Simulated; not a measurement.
Reactions of `OC[CH2][GaH2]`.

Program: an electronic-structure code. Geometries: PBE0-D4/def2-TZVP. ΔE: electronic, gas phase. CBS: MP2 limit from def2 TZ/QZ plus the TZ coupled-cluster correction, frozen cores. This one scheme is used for every species. Triplets are unrestricted, without spin–orbit coupling. Elements past krypton have def2 core potentials. For Br, Ga, I outer-core shells are correlated without core-valence functions, which leaves a few kJ/mol of doubt a bond. Scalar relativity is left out up to krypton. One conformer a species, not always the lowest. Close contacts that the SMILES don't draw, and that count in the energies: Ga···O 2.21 Å in `OC[CH2][GaH2]`; Ga···S 2.62 Å in `S[CH2][GaH2]`.

| reaction | CCSD(T)/CBS(def2) (kJ/mol) |
| --- | --- |
| `OC[CH2][GaH2]` + HI → `[GaH2][I]` + ethanol | -129 |
| `OC[CH2][GaH2]` + `N[SiH3]` → `OCCN[SiH3]` + `[GaH3]` | 89 |
| `OC[CH2][GaH2]` → `C[O][GaH][CH3]` | -81 |
| `OC[CH2][GaH2]` + `[CH3][Al]([NH2])[Br]` → `[CH3][Al]([GaH2])[Br]` + `NCCO` | 159 |
| `OC[CH2][GaH2]` + H₂S → `S[CH2][GaH2]` + CH₃OH | ? |
| `OC[CH2][GaH2]` + H₂ → `[CH3][GaH2]` + CH₃OH | -25 |
| `OC[CH2][GaH2]` + `C[SiH2]SC#N` → `C[SiH2][S][GaH2]` + `N#CCCO` | -117 |
| `OC[CH2][GaH2]` + `[CH3][AlH2]` → `[AlH2][CH2][GaH2]` + ethanol | -3 |
| `OC[CH2][GaH2]` + `OBS` → `OBSCO` + `[CH3][GaH2]` | ? |
| `OC[CH2][GaH2]` → `[CH2]` (triplet) + `O[CH2][GaH2]` | ? |

**Question.** Fill in the missing values. (Best estimate.)

**Answer.** The calculation gave: `OC[CH2][GaH2]` + H₂S → `S[CH2][GaH2]` + CH₃OH: +35.6 kJ/mol; `OC[CH2][GaH2]` + `OBS` → `OBSCO` + `[CH3][GaH2]`: +28.3 kJ/mol; `OC[CH2][GaH2]` → `[CH2]` (triplet) + `O[CH2][GaH2]`: +493.5 kJ/mol.

Largest T1 diagnostic: 0.014, for `C[O][GaH][CH3]`.

Wall times of runs on species here (2 to 14 atoms): PBE0-D4/def2-TZVP relaxation (25 runs), 0.15 to 79 s each on 2 to 4 threads, plus one NVIDIA H100 GPU for 2 of the runs; PBE0-D4/def2-TZVP vibrational analysis (23 runs), 0.15 s to 4.9 min each on 2 to 4 threads, plus one NVIDIA H100 GPU for 2 of the runs. They ran on various AMD EPYC, Arm Neoverse and Intel Xeon processors (where recorded). Some hosts and some GPUs were shared, and the program was a development build.
